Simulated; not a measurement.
Species: W+. Configuration: [Xe] 4f14 5d4 6s1.

Method: scalar-relativistic Kohn-Sham, r2SCAN, spin-unpolarised, spherical densities, finite nucleus; meta-GGA in the generalised Kohn-Sham scheme; Fermi nuclear charge, rms radius 5.3658 fm; computed with a radial shooting solver on a logarithmic mesh with Libxc functionals.

Energy parts (eV):
total: -439229.54
kinetic: 483827.98
electron-nucleus: -1085351.66
Hartree: 171083.50
exchange-correlation: -8789.35

Orbitals (lengths in bohr, moments of r in powers of bohr; <r^-3> diverges for s and p1/2; r(max) is where P^2 peaks):
| orbital | occ. | eigenvalue (eV) | <r^2> | <r^-3> | r(max) |
|---|---|---|---|---|---|
| 1s | 2 | -69570.36 | 0.0004632 | - | 0.01146 |
| 2s | 2 | -12040.06 | 0.007119 | - | 0.06565 |
| 2p | 6 | -10528.67 | 0.005893 | 19760 | 0.05388 |
| 3s | 2 | -2788.680 | 0.04613 | - | 0.1851 |
| 3p | 6 | -2338.960 | 0.04693 | 4418 | 0.1832 |
| 3d | 10 | -1820.607 | 0.03900 | 565.5 | 0.1495 |
| 4s | 2 | -587.0026 | 0.2281 | - | 0.4207 |
| 4p | 6 | -438.8378 | 0.2596 | 1020 | 0.4411 |
| 4d | 10 | -250.0150 | 0.3029 | 112.2 | 0.4524 |
| 5s | 2 | -88.4648 | 1.289 | - | 0.9638 |
| 5p | 6 | -52.0293 | 1.771 | 145.7 | 1.091 |
| 4f | 14 | -41.1844 | 0.4636 | 19.06 | 0.4299 |
| 6s | 1 | -12.0625 | 9.932 | - | 2.587 |
| 5d | 4 | -11.7131 | 4.568 | 7.265 | 1.472 |
| 6p | 0 | -6.4962 | 17.16 | 12.03 | 3.324 |

The highest occupied level is 5d at -11.713 eV. Summed over all electrons, <r^2> = 53.75 bohr^2, which gives a Langevin (diamagnetic) susceptibility term of -42.6 x 10^-6 cm^3/mol. The electron density at the nucleus is 1.515e+06 e/bohr^3 (large components only). The density falls to 0.001 e/bohr^3 at r = 4.32 bohr. For comparison, the ionisation energy in NIST's Atomic Spectra Database is 16.4 eV (semi-empirical). In exact Kohn-Sham theory the highest level is minus the ionisation energy, but local and semilocal functionals leave it too shallow, through self-interaction and a potential that decays too fast; potentials with the right tail come closer.

Beside tabulated values, note that spin-unpolarised runs miss the spin-polarisation part of the exchange energy of open shells.

Run time: the calculation behind this took 0.2 s of wall time on one thread (processor not recorded).
